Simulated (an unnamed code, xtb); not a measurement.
One start, two levels: C3H10Si (intended: SMILES CC[SiH2]C), bond C2-H9 stretched by 1.4 A.

```xyz
14

C     -0.7326     0.7896    -1.4449
C      0.0114     1.1981    -0.1802
Si     1.0901    -0.1977     0.4548
C      0.0319    -1.6435     0.9814
H     -1.3386     1.6454    -1.8098
H     -1.4152    -0.0611    -1.2360
H     -0.0137     0.5002    -2.2409
H      0.6570     2.0748    -0.3982
H     -1.6374     1.8311     1.6037
H      2.0186    -0.6253    -0.6020
H      1.8592     0.2800     1.6132
H     -0.6975    -1.3080     1.7469
H      0.6789    -2.4364     1.4093
H     -0.5118    -2.0471     0.1028
```
Charge 0, spin multiplicity 1.

With GFN2-xTB as run in xtb the first stationary point (minimum) lies 4.44 eV below the start; the intended bonds are there; point group C1.

### Question
What does B3LYP (VWN5)/def2-TZVP, restricted in the unnamed code give from the same start?

### Answer
The same connectivity: the first stationary point (minimum) lies 4.82 eV below the start; the intended bonds are there; point group C1.
Bonds (Å): C1–C2 1.536, C1–H5 1.093, C1–H6 1.093, C1–H7 1.093, C2–Si3 1.887, C2–H8 1.095, C2–H9 1.096, Si3–C4 1.881, Si3–H10 1.489, Si3–H11 1.488, C4–H12 1.093, C4–H13 1.092, C4–H14 1.092; angles (°): C2–C1–H5 111.5, C2–C1–H6 111.7, C2–C1–H7 111.4, H5–C1–H6 107.2, H5–C1–H7 107.4, H6–C1–H7 107.4, C1–C2–Si3 115.1, C1–C2–H8 109.9, C1–C2–H9 110.0, Si3–C2–H8 107.6, Si3–C2–H9 108.2, H8–C2–H9 105.7, C2–Si3–C4 112.5, C2–Si3–H10 109.2 (the first ones only).  Bonds are judged by distance (1.2 times the sum of covalent radii, 1.32 for bridging hydrogen, 1.5 where pieces are held stiffly; atoms across a flat four-ring of two O, N, S or halogen bridges, and doubly bridged s-block atoms, are not joined).
